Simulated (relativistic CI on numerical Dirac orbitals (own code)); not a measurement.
## Mg4+ to Ra4+: a trend down a group

Method of calculation: Dirac-Coulomb-Breit CI, separate exchange-only KLI orbitals for each configuration, model QED (radiative potential, 1s self-energy scaled to tabulated hydrogen-like ionisation energies), valence Slater integrals scaled by 0.85 (own radial code, finite nucleus).

Each species is treated in one configuration, given outside its closed core. Radial values are for the open shell of highest l, unscaled and averaged over j; ζ includes the Breit term. Labels give the leading LS character, summed over repeated terms.

```
 Ion  Configuration  Its lowest level  LS weight (%)  Next level  E (cm⁻¹)  ζ (cm⁻¹)    g_J  g√(J(J+1))
Mg4+            2p4              3P_2            100        3P_1    1773.4      1637  1.500        3.67
Ca4+            3p4              3P_2             99        3P_1    2430.3      2290  1.497        3.67
Sr4+            4p4              3P_2             94        3P_1    8311.5      7071  1.470        3.60
Ba4+            5p4              3P_2             86        3P_0     11468     12850  1.429        3.50
Ra4+            6p4              3P_2             75        1S_0     13543     35990  1.374        3.36
```

ζ grows 22-fold down the group, which carries the coupling from LS towards jj.

Time and hardware: 5 timed runs behind this took 0.08 to 0.23 s of wall time each (median 0.12 s), on one thread (processor not recorded).
